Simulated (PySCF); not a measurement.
## What settings do to a single point of [Lu(NH3)2]3+

The sound run of [Lu(NH3)2]3+ (singlet in the valence; each metal's 4f electrons, 14 of them, lie in its core potential, out of spins and levels) uses PySCF 2.14.0, RKS BP86, Lu lcecp-1-SVP with ECP60, N def2-SVP, H def2-SVP; non-relativistic Hamiltonian with scalar-relativistic core potentials where named; density fitting; no spin-orbit coupling, grid (50, 194), threshold 1e-8 Eh and 55 cycles, at the relaxed geometry:

```xyz
9

Lu   -1.0717    0.3495    0.0000
N     0.1744   -0.0451    1.8946
H     1.1282    0.3996    1.9310
H    -0.2675    0.2905    2.7912
H     0.3844   -1.0547    2.1112
N     0.1740   -0.0494   -1.8939
H     1.0803   -0.5689   -1.7687
H    -0.3137   -0.6162   -2.6372
H     0.4747    0.8080   -2.4284
```

There Lu1 has a Mulliken charge of 1.95 e and the dipole about the centre of mass is 4.30 D. Each run below changes one thing and starts from free metal ions and neutral atoms unless it says otherwise; with 55 cycles, smearing, a level shift and second-order steps follow where DIIS fails, and their cycles count. Energy shifts count from the sound run. On f atoms grids over 110 angular points are at least (60, 302).

```
                                               change    outcome  cycles  energy shift (eV)  largest force component (eV/Å)  charge on Lu1 (e)  dipole about the centre of mass (D)
                                     threshold 0.0001  converged       7             0.0018                            0.06               1.95                                 4.29
                               all coordinates × 1.12  converged      12               1.93                            3.11               1.98                                 4.75
start from the bare core Hamiltonian, limit 57 cycles  converged      12             0.0000                            0.01               1.95                                 4.30
```

(1) How does the run with this change end: spin (2S) set to 1, limit 61 cycles?

Forces carry noise of the integration grid, about 0.01 to 0.03 eV/Å.

An lcecp potential fixes the number of 4f electrons, so in runs with it no electron can move into or out of that shell.

## Answers

(1) outcome refused.

Timing: 5 of the runs behind this (PySCF; inputs of 9 atoms) took 12 s to 3.7 min of wall time each (median 15 s), on 2 threads of Intel Xeon at 2.5 GHz (Skylake/Cascade Lake). The hosts were shared, so the times are rough.
